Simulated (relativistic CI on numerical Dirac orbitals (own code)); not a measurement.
Bh71+: sensitivity of the levels to the model

Base calculation: Dirac-Coulomb-Breit CI, orbitals from a KLI potential per configuration, model QED (radiative potential, 1s self-energy scaled to tabulated hydrogen-like ionisation energies), unscaled Slater integrals.

CI space (outside the closed core [Ar] 3d10): 4s2 4p6, 4s2 4p5 4d, 4s2 4p5 4f, 4s 4p6 4d, 4s 4p6 4f, 4s2 4p5 5s, 4p6 4d 4f, 4p6 4d2, 4p5 4d3, 4p5 4d2 4f, 4p5 4d2 5s, 4p6 4f2, 4p5 4d 4f2, 4p5 4f3, 4p5 4f2 5s. Double excitations out of closed p, d and f shells are left out; levels of such configurations are missing from the list, as are those of other unlisted configurations, and high levels can miss mixing partners.

The lowest level and the first level of each name with at least 55 % of one term (blank where a level has no safe partner in the second run):

```tsv
Level	Base (eV)	Shift (eV)
4s2 4p6 1S_0	0.00	0.00
4s2 4p5 4d 3P°_0	271.48	-24.91
4s2 4p5 4d 3P°_1	282.03	-35.47
4s2 4p5 4d 3F°_4	409.59	-156.87
4s2 4p5 4d 3D°_3	422.83	-157.09
4s2 4p5 4d 1P°_1	452.87	
4s2 4p5 4f 3D_1	736.57	-158.54
4s2 4p5 4f 3G_5	783.41	-204.17
4s2 4p5 4f 3F_4	794.99	
4s2 4p5 4f 1D_2	795.57	
4s2 4p5 4d 3F°_2	988.82	
4s 4p6 4d 3D_1	1215.82	-790.94
4s 4p6 4d 3D_2	1221.96	-797.08
4s 4p6 4d 3D_3	1345.01	-920.12
4s 4p6 4d 1D_2	1359.13	-914.84
4s2 4p5 4f 3G_3	1452.59	
4s 4p6 4f 3F°_2	1678.53	-923.38
4s 4p6 4f 3F°_3	1681.86	-926.72
4s 4p6 4f 3F°_4	1719.77	-964.62
4s 4p6 4f 1F°_3	1726.46	-964.74
4s2 4p5 5s 3P°_2	1761.26	
4s2 4p5 5s 1P°_1	1765.03
```

At this charge energies of transitions that change n are usually good to better than 1 %, and those within a shell (Δn = 0) to a few per cent.

Problem. One thing was changed in a second run, which moved the levels as shown. Which?
A. Breit term removed
B. non-relativistic limit
C. QED terms removed
D. configuration mixing switched off

Solution. B. Non-relativistic limit. Without relativity the fine structure collapses and s electrons lose their extra binding.

LS names give the leading component of a level, which can be under half, so a name can repeat, a term be missing and a line seem to break the LS rules.

Of two timed runs behind this, the shorter took 1.2 s of wall time and the longer 2.1 s, on one thread of Arm Neoverse N1. The hosts were shared with other jobs, which can slow a run.
